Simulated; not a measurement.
Input:

```yaml
crystal:
  periodic: [false, false, false]
  atoms:
    - { symbol: B, position_ang: [-0.012148, 0.100184, 0.249504] }
    - { symbol: "N", position_ang: [-0.027048, 0.151106, 1.770767] }
    - { symbol: H, position_ang: [-0.806482, -0.299183, 2.216621] }
    - { symbol: H, position_ang: [0.834898, -0.094901, 2.224297] }
    - { symbol: F, position_ang: [1.162711, -0.093335, -0.325587] }
    - { symbol: F, position_ang: [-1.098541, -0.371429, -0.338414] }
    - { symbol: F, position_ang: [-0.221017, 1.805492, 0.325822] }
    - { symbol: H, position_ang: [-0.17787, 1.400464, 1.350691] }
basis:
  gaussian: { orbitals: def2-SVP }
hamiltonian:
  xc: hf
md:
  timestep: 0.5
  n_steps: 200
  ensemble: nve
  temperature: 100.0
  initial_velocities: maxwell_boltzmann
  seed: 2541
```

Run as:

```bash
$ dft run input.yaml --threads 2 --pin off --max-ram 3072MiB --backend cpu --events-out ev --progress --plain --runs-dir out
```

Hardware: 2 threads of Arm Neoverse V1 (shared host).

Q: Roughly how long does this run take, and how much memory?

A: 2.4 min, with a peak of 0.14 GiB, for 201 ionic steps.
